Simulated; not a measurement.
Trial structure: Sb2Cl4, start arrangement: direct bond, ends staggered.

```xyz
6

Sb     0.0000     0.0000    -1.3900
Sb     0.0000     0.0000     1.3900
Cl     2.0871     0.0000    -2.5950
Cl    -2.0871     0.0000    -2.5950
Cl     0.0000     2.0871     2.5950
Cl     0.0000    -2.0871     2.5950
```
Charge 0, spin multiplicity 1.

Where does a relaxation with B3LYP (VWN5)-D3(BJ)/def2-TZVP with def2 ECPs, restricted take it?

After 14 energy evaluations the energy has fallen by 153.4 kJ/mol and the network of the start is kept, and the end is planar, 5 bonds (4 Cl with 1 neighbour, 2 Sb with 3 neighbours). The end point (D2h): saddle of order 2 or more (69i, 41i, 17i cm⁻¹; values under 40i may be noise). The lowest imaginary mode moves mainly Cl4, Cl3, Cl6, Cl5, Sb1.
Displaced along the imaginary mode, the structure relaxes by a further 175.4 kJ/mol and now the bonds are those of the previous point: three-dimensional, 5 bonds (4 Cl with 1 neighbour, 2 Sb with 3 neighbours) (now against before: Sb–Sb 2.88 against 3.14 Å; sorted bond angles differing by up to 39°; Cl–Sb–Sb–Cl torsions 81/82/180° against 0/180°). The end point (C2h): minimum.

Final geometry:
```xyz
6

Sb     0.3968    -0.5283    -1.2851
Sb    -0.5269     0.3975     1.2848
Cl    -1.8434    -0.8377    -2.0309
Cl     0.7011     1.7123    -2.0323
Cl    -0.8427    -1.8414     2.0313
Cl     1.7142     0.6967     2.0322
```

Spin–orbit coupling is left out, which matters for heavy atoms. Bonds are judged by distance (1.2 times the sum of covalent radii, 1.32 for bridging hydrogen, 1.5 where pieces are held stiffly; atoms across a flat four-ring of two O, N, S or halogen bridges, and doubly bridged s-block atoms, are not joined).
